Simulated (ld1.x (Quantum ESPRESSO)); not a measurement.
**What one change does to a pseudopotential (Th, TM)**

thorium, norm-conserving Troullier–Martins (Kleinman–Bylander form), made with ld1.x (Quantum ESPRESSO) 7.5 (PBEsol, fully relativistic). Core [Xe] 4f14 5d10 6s2, reference 5f0 6p6 6d2 7s0 7p0 (charge +2). Waves: 6p (bound): rc 2.70 bohr; 6d (bound): rc 3.45 bohr; 5f (bound, empty): rc 1.25 bohr; 7s (bound, empty): rc 2.65 bohr. Local part: the s channel. Core correction: a·sin(br)/r model core, default radius (core density twice the valence density).

Open shells are filled in proportion to 2j + 1 (rel_dist='average').

All-electron outer shells of the reference configuration (PBEsol, scalar-relativistic, ld1.x):

| shell | level (eV) | outermost node (bohr) | outermost maximum (bohr) |
| --- | --- | --- | --- |
| 5d | -103.86 | 0.44 | 0.83 |
| 6s | -58.88 | 0.81 | 1.40 |
| 6p | -36.19 | 0.92 | 1.67 |
| 5f | -16.67 | 0.46 | 1.15 |
| 7s | -14.96 | 1.80 | 3.24 |
| 6d | -14.90 | 1.12 | 2.34 |
| 7p | -10.15 | 2.20 | 4.11 |

Change: functional BLYP.

Cutoffs: the cutoffs (Ry, on a coarse ladder) from which the occupation-weighted sum of valence levels, in a spherical-Bessel basis at the reference potential, stays within 10 and 1 mRy of its value at 400 Ry; they do not see the model core or the augmentation charge, which bear on the density cutoff. Errors are all-electron minus pseudo energies relative to the spin-unpolarised reference configuration.

Q: What does the change do?

A: Both files keep a bound ghost (s); of the 7 tests that both files solve, the error grows in 1 and shrinks in 3 by more than 15 % and 0.3 meV (median size 25.3 → 28.0 meV).

| quantity | base | changed |
| --- | --- | --- |
| bound ghosts | s (extra level of the local part) | s (extra level of the local part) |
| error for 5f0 6p6 6d2 7s2 7p0, meV [ΔE -19.13 → -18.95 eV] | +33 | +28 |
| error for 5f0 6p6 6d2 7s1 7p0, meV [ΔE -12.20 → -12.18 eV] | +6.2 | +5.0 |
| error for 5f0 6p6 6d1 7s0 7p0, meV [ΔE 18.77 → 18.68 eV] | -22 | -19 |
| error for 5f0 6p6 6d2 7s0 7p1, meV [ΔE -8.23 → -8.26 eV] | -385 | -385 |
| error for 5f0 6p6 6d2.5 7s1.5 7p0, meV [ΔE -18.43 → -18.24 eV] | +34 | +30 |
| error for 5f1 6p6 6d1 7s2 7p0, meV [ΔE -18.79 → -18.56 eV] | -25 | -36 |
| error for 5f0 6p6 6d3 7s1 7p0, meV [ΔE -17.69 → -17.49 eV] | +24 | +20 |
| s: phases at 3.74 bohr within 0.05 rad from the reference energy up to (Ry; the scan ends near 5) | -0.7 | n/a |
| p1/2: phases at 3.74 bohr within 0.05 rad from the reference energy up to (Ry; the scan ends near 5) | -1.4 | -1.4 |
| p3/2: phases at 3.74 bohr within 0.05 rad from the reference energy up to (Ry; the scan ends near 5) | -1.1 | -1.1 |
| d3/2: phases at 3.74 bohr within 0.05 rad from the reference energy up to (Ry; the scan ends near 5) | 0.3 | 0.3 |
| d5/2: phases at 3.74 bohr within 0.05 rad from the reference energy up to (Ry; the scan ends near 5) | 0.4 | 0.4 |
| f5/2: phases at 3.74 bohr within 0.05 rad from the reference energy up to (Ry; the scan ends near 5) | -0.6 | -0.6 |
| f7/2: phases at 3.74 bohr within 0.05 rad from the reference energy up to (Ry; the scan ends near 5) | -0.6 | -0.6 |

 A true bound ghost makes a file unfit for plane-wave use even where its test errors are small: the radial tests pick states by their node count and pass the ghost by.

Of two timed runs behind this, the shorter took 3.3 s of wall time and the longer 3.5 s, on one thread (processor not recorded).
